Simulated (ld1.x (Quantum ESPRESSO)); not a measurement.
# Configuration tests for protactinium (Pa) (TM)

| Property | Result |
| --- | --- |
| Element | Pa |
| Generator | ld1.x (Quantum ESPRESSO) 7.5 |
| Type | norm-conserving Troullier–Martins (Kleinman–Bylander form) |
| Functional | revPBE |
| Relativity | scalar-relativistic |
| Frozen core | [Xe] 4f14 5d10 6s2 |
| Valence charge | 11 |
| Reference configuration | 5f2 6p6 6d1 7s0.5 7p0 (charge +1.5) |
| Partial waves | 7s (bound): rc 3.30 bohr; 6p (bound): rc 2.85 bohr; 6d (bound): rc 3.10 bohr; 5f (bound): rc 2.00 bohr |
| Local potential | all-electron potential smoothed inside 2.45 bohr (lloc = -2) |
| Core correction | Bessel-smoothed model core inside 1.70 bohr |

Energies are relative to the spin-unpolarised reference configuration 5f2 6p6 6d1 7s0.5 7p0; without spin polarisation the order of configurations can differ from experiment.

| valence configuration | charge | ΔE all-electron (eV) | error AE − PS (meV) |
| --- | --- | --- | --- |
| 5f2 6p6 6d1 7s2 7p0 | 0 | -11.676 | -7.3 |
| 5f2 6p6 6d1 7s1 7p0 | +1 | -5.163 | +0.6 |
| 5f2 6p6 6d1 7s0 7p0 | +2 | 6.530 | -5.2 |
| 5f2 6p5 6d1 7s2 7p0 | +1 | 14.961 | -211 |
| 5f2 6p6 6d1 7s1 7p1 | 0 | -8.610 | +133 |
| 5f2 6p6 6d0 7s0 7p0 | +3 | 24.334 | -15 |

(1) What are ΔE and the potential's error for 5f1 6p6 6d2 7s1 7p0?

Note: ghost state, extra bound levels that the all-electron valence spectrum of the same l lacks: s at -24.6 eV. A true bound ghost makes a file unfit for plane-wave use.

Answers

(1) ΔE = -3.686 eV all-electron; the error (AE − PS) is -34 meV.

Cost: the run behind this took 2.7 s on one thread (processor not recorded).
